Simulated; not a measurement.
Counterpoise correction, worked out

The pair of Li⁺ (SMILES [Li+], atom 1) and C2H6O (SMILES CCO, atoms 2–10), both closed shells, in one local arrangement (a lower one may exist), relaxed at PBE0-D4/def2-TZVP:

Li1  (-0.047, -0.167, -2.919)
C2  (0.102, -0.407, 1.113)
C3  (0.314, 0.474, -0.085)
O4  (-0.533, 0.067, -1.204)
H5  (0.760, -0.083, 1.921)
H6  (0.325, -1.451, 0.889)
H7  (-0.924, -0.334, 1.484)
H8  (1.338, 0.403, -0.458)
H9  (0.100, 1.522, 0.132)
H10  (-1.434, -0.022, -0.872)
(Å)

Computed with an electronic-structure code (basis: def2-TZVPPD); correlated methods freeze the cores. The outer core shell of Li, Na, Mg and K is correlated.

CCSD(T) total energies in eV:

| system | geometry | basis functions | energy |
| --- | --- | --- | --- |
| pair | pair | all | -4411.96726 |
| Li⁺ | as in the pair | all (partner as ghosts) | -197.85016 |
| C2H6O | as in the pair | all (partner as ghosts) | -4212.42365 |
| Li⁺ | as in the pair | its own | -197.84251 |
| C2H6O | as in the pair | its own | -4212.41530 |
| Li⁺ | free (PBE0-D4 minimum) | its own | -197.84251 |
| C2H6O | free (PBE0-D4 minimum) | its own | -4212.44105 |

Q: Work out the interaction energy with and without the counterpoise correction, the superposition error, and the binding energy from the relaxed fragments.

A: Without correction: -4411.96726 − (-197.84251) − (-4212.41530) = -1.70945 eV.
With correction (each fragment in the whole basis): -4411.96726 − (-197.85016) − (-4212.42365) = -1.69345 eV = -39.05 kcal/mol.
The superposition error is the difference, 0.01600 eV, 1 % of the uncorrected value: each fragment borrows its partner's functions.
Deformation from the free shapes: 0.00000 eV for Li⁺ and 0.02575 eV for C2H6O.
Binding energy from relaxed fragments: -1.69345 + 0.00000 + 0.02575 = -1.66770 eV = -38.46 kcal/mol (electronic, without zero-point energy; negative means bound). For comparison, the corrected interaction energy by CCSD(T) at an estimated basis limit (MP2 extrapolated from triple and quadruple zeta, plus CCSD(T) − MP2 in triple zeta) is -1.742 eV; triple zeta with the correction binds less.

T1 diagnostic: at most 0.011.

For scale, one of the runs: CCSD(T)/def2-TZVPPD, 238 basis functions, launched by `dft run in.yaml --threads 4 --pin off --events-out ev --progress --plain --max-ram 9574MiB`. The run took 37 s on 4 CPU threads of an Intel Xeon Platinum 8488C (shared host), with 4.8 GiB of host memory at its peak.
